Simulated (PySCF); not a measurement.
# Nuclear quadrupole coupling in Br3Si(SH)

Species: Br3Si(SH), Br₃HSSi.
Atom-mapped SMILES: `[SH:1][Si:2]([Br:3])([Br:4])[Br:5]` (hydrogens: H6 on S1)

Geometry (PBE0-D3(BJ)/def2-SVP, Å), atoms numbered from 1 in this order:
```
atom  x, y, z in Å
S1     1.3999   -0.6870   -0.8768
Si2   -0.4041    0.0071   -0.0078
Br3   -0.5038    2.2163    0.0413
Br4   -2.0141   -0.7909   -1.2846
Br5   -0.6485   -0.7131    2.0697
H6     2.1768   -0.0284    0.0149
```

Field gradients from the PBE0/pcSseg-1 density (PySCF, non-relativistic), principal values in atomic units, ordered |Vxx| ≤ |Vyy| ≤ |Vzz|:

```
atom      Vxx      Vyy      Vzz
  S1   0.4345   1.8432  -2.2777
 Br3  -2.4120  -2.7276   5.1397
 Br4  -2.5715  -2.6305   5.2020
 Br5  -2.4138  -2.7266   5.1404
```

Q: Find the asymmetry η = (Vxx − Vyy)/Vzz and the couplings χ = eQV/h (234.96 MHz × Q in barn × V in au), with Q(33S) = −0.0678 b, Q(79Br) = 0.313 b.

A: 
| atom | environment | nucleus | η | χzz (MHz) | χxx (MHz) | χyy (MHz) |
| --- | --- | --- | --- | --- | --- | --- |
| S1 | sulfur bonded to Si and H | 33S | 0.62 | 36.29 | -6.92 | -29.36 |
| Br3 | bromine bonded to Si | 79Br | 0.06 | 378.0 | -177.4 | -200.6 |
| Br4 | bromine bonded to Si | 79Br | 0.01 | 382.6 | -189.1 | -193.5 |
| Br5 | bromine bonded to Si | 79Br | 0.06 | 378.0 | -177.5 | -200.5 |

The gradient is axial or nearly so (η below 0.05) at Br4. The tensor is traceless: Vxx + Vyy + Vzz = 0.

Q: What is Vzz at Br5 in SI units (1 au = 9.71736 × 10²¹ V/m²)?

A: 5.1404 au = 49.951 × 10²¹ V/m².

Q: And the gradient at the other heavy atoms, for which no coupling is worked out here?

A: 
```
atom              environment  Vzz (au)     η
 Si2  four-coordinate silicon    -0.228  0.05
```

Geometry: PBE0-D3(BJ)/def2-SVP; no solvent, vibrations or thermal averaging. The calculation is non-relativistic, for bromine too. These gradients aren't converged with respect to the basis.

Time and hardware: the PBE0/pcSseg-1 NMR shielding run behind this (6 atoms in its input) took 27 s on one thread (processor not recorded).
